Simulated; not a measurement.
The multiplicity was assumed; other spin states weren't computed.

Calculation: frozen-core CCSD(T)/def2-SVP // B3LYP-D3(BJ)/def2-SVP.

Input:
```yaml
crystal:
  periodic: [false, false, false]
  atoms:
    - { symbol: B, position_ang: [0.733809, 0.729779, 0.725027] }
    - { symbol: B, position_ang: [0.725255, -0.731548, -0.731818] }
    - { symbol: B, position_ang: [-0.73209, 0.729298, -0.727245] }
    - { symbol: B, position_ang: [-0.727014, -0.727569, 0.734077] }
    - { symbol: O, position_ang: [1.685917, -0.002035, -0.007857] }
    - { symbol: O, position_ang: [0.002003, 1.685933, -0.002579] }
    - { symbol: O, position_ang: [0.00786, 0.00257, 1.685936] }
    - { symbol: O, position_ang: [-1.685937, 0.002015, 0.007878] }
    - { symbol: O, position_ang: [-0.002023, -1.685953, 0.002598] }
    - { symbol: O, position_ang: [-0.007881, -0.002589, -1.685916] }
basis:
  gaussian: { orbitals: def2-SVP }
correlation:
  method: ccsd_t
```

Output:

```
Functional definition: HF
1332 factors; integrals over basis functions are off by at most 7.8e-4 eV
mean field evaluation 1: about -14898.8727 eV, gradient 6.4e1 eV
mean field evaluation 2: about -14899.9532 eV, gradient 6.6e1 eV
mean field evaluation 4: about -14907.9485 eV, gradient 4.0e0 eV
mean field evaluation 8: about -14908.0675 eV, gradient 1.6e-1 eV
mean field evaluation 16: about -14904.4963 eV, gradient 3.5e1 eV
mean field -14908.06763710 eV, -547.8613806123 hartree, gradient 3.6e-6 eV, S^2 0.000000; 0 other end points of the search recorded, 0 dependent functions left out
10 core orbitals not correlated
reference -14908.06763710 eV, -547.8613806123 hartree; 24, 24 occupied and 106, 106 virtual orbitals, 1332 factors
second order -37.21428612 eV of doubles, -0.00000000 eV of singles
cycle   1  -36.45587838 eV  change    7.6e-1 eV  update   1.6e-1
cycle   2  -37.36102310 eV  change   -9.1e-1 eV  update   4.3e-2
cycle   3  -37.58341645 eV  change   -2.2e-1 eV  update   2.5e-2
cycle   4  -37.55803357 eV  change    2.5e-2 eV  update   6.2e-3
cycle   5  -37.55023608 eV  change    7.8e-3 eV  update   3.0e-3
cycle   6  -37.55225928 eV  change   -2.0e-3 eV  update   8.7e-4
cycle   7  -37.55233337 eV  change   -7.4e-5 eV  update   3.3e-4
cycle   8  -37.55204895 eV  change    2.8e-4 eV  update   1.2e-4
cycle   9  -37.55204901 eV  change   -6.3e-8 eV  update   3.0e-5
perturbative correction -1.19394322 eV, -0.0438766040 hartree
Total energy: -14946.81362933 eV, -549.2852695638 hartree
```

Cost: around 25 core-seconds (rough).
